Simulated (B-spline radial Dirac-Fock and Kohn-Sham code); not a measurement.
Compton profile of At¹²⁺

System: astatine as At¹²⁺, 1s2 2s2 2p6 3s2 3p6 3d10 4s2 4p6 4d10 4f14 5s2 5p6 5d5.

These are calculated numbers from a B-spline atomic structure program; the model is the impulse approximation on Dirac-Fock densities. pz is in atomic units of momentum; subshell profiles are per electron, for a selection of subshells; open shells are spread over both j values by their weights.

```csv
pz,J total,J 4p1/2,J 4p3/2,J 4f5/2,J 5d5/2
0,5.588,0.0830,0.0901,0.0552,0.165
0.3,5.564,0.0830,0.0901,0.0552,0.165
0.4,5.546,0.0830,0.0901,0.0552,0.165
0.5,5.522,0.0830,0.0901,0.0552,0.164
0.6,5.493,0.0829,0.0901,0.0552,0.164
0.8,5.415,0.0829,0.0900,0.0552,0.164
1,5.311,0.0828,0.0898,0.0552,0.163
1.2,5.179,0.0826,0.0895,0.0552,0.161
1.4,5.021,0.0823,0.0891,0.0552,0.157
1.6,4.838,0.0818,0.0884,0.0552,0.151
1.8,4.636,0.0811,0.0874,0.0552,0.143
2,4.422,0.0803,0.0862,0.0552,0.132
2.5,3.882,0.0772,0.0818,0.0550,0.0980
3,3.414,0.0724,0.0753,0.0547,0.0633
4,2.791,0.0589,0.0578,0.0529,0.0195
5,2.387,0.0426,0.0388,0.0490,0.00764
7,1.674,0.0169,0.0134,0.0364,0.00627
10,0.9605,0.00580,0.00621,0.0181,0.00221
15,0.4749,0.00454,0.00403,0.00434,0.000425
20,0.2680,0.00161,0.00108,0.00100,0.000382
30,0.1055,0.000321,0.000402,6.76e-05,0.000119
40,0.04995,0.000286,0.000290,6.77e-06,2.66e-05
60,0.01618,0.000100,6.75e-05,< 1e-6,1.72e-06
100,0.003602,1.06e-05,4.14e-06,< 1e-6,< 1e-6
```

J(0) = 5.588. The 5p3/2 subshell gives the largest part, 14 %.

Mean momentum ⟨p⟩ by subshell (a.u.): 1s1/2 96.3, 2s1/2 34.3, 2p1/2 44.8, 2p3/2 37.7, 3s1/2 17.2, 3p1/2 20.5, 3p3/2 18.3, 3d3/2 22.1, 3d5/2 21.4, 4s1/2 9.06, 4p1/2 10.2, 4p3/2 9.30, 4d3/2 10.4, 4d5/2 10.1, 4f5/2 10.8, 4f7/2 10.7, 5s1/2 4.36, 5p1/2 4.71, 5p3/2 4.34, 5d3/2 4.46, 5d5/2 4.36.
